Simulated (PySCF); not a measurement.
## Computed properties of Al2(mu-OH)2(Me)4 (C₄H₁₄Al₂O₂), SMILES [CH3][Al]([CH3])[OH].[CH3][Al]([CH3])[OH] (of the two monomers; the molecule is their bridged dimer), neutral, multiplicity 1

Al2(mu-OH)2(Me)4 (C4H14Al2O2), SMILES [CH3][Al]([CH3])[OH].[CH3][Al]([CH3])[OH] (of the two monomers; the molecule is their bridged dimer), neutral, multiplicity 1. Geometry optimised at PBE0-D3(BJ)/def2-SVP. The isomer is the one that the SMILES or the coordinates give; other isomers of the formula were not compared. Other conformers were not sampled. All values are computed for the isolated molecule unless a solvent is named; none is compared with measurement here.

**Structure.** The optimised structure has C2h symmetry. All 60 harmonic modes at PBE0-D3(BJ)/def2-SVP (PySCF) are real, so it is a minimum.

**Vibrations.** The strongest infrared lines (harmonic, unscaled, degenerate partners summed) lie at 864 cm⁻¹ (523 km/mol, H 78 %, O 18 %), 727 cm⁻¹ (295 km/mol, Al 38 %, H 34 %, C 25 %), 749 cm⁻¹ (272 km/mol, H 39 %, Al 35 %, C 18 %). The softest mode is at 43 cm⁻¹ and the zero-point energy is 108.4 kcal/mol.

**Electronic structure.** HF/def2-SVP (PySCF) places the frontier levels at -10.33 and 3.38 eV, a gap of 13.71 eV, and gives a dipole moment of 0.00 D and a mean polarisability of 82.6 bohr³.

**Excitations.** TDDFT-PBE0/def2-SVP (PySCF) has S1 at 6.72 eV (184 nm, f = 0.123, bright); the most intense of the 10 singlets computed lies at 7.96 eV (f = 0.19). T1 (TDA) is at 6.40 eV. No vertical singlet excitation falls in the visible range (under 3.1 eV).

**NMR.** GIAO shifts at PBE0/pcSseg-1 (PySCF) (non-relativistic, atoms alike by connectivity averaged): ¹³C at -9.8 ppm against TMS; ¹H from -0.3 to 1.6 ppm against TMS.
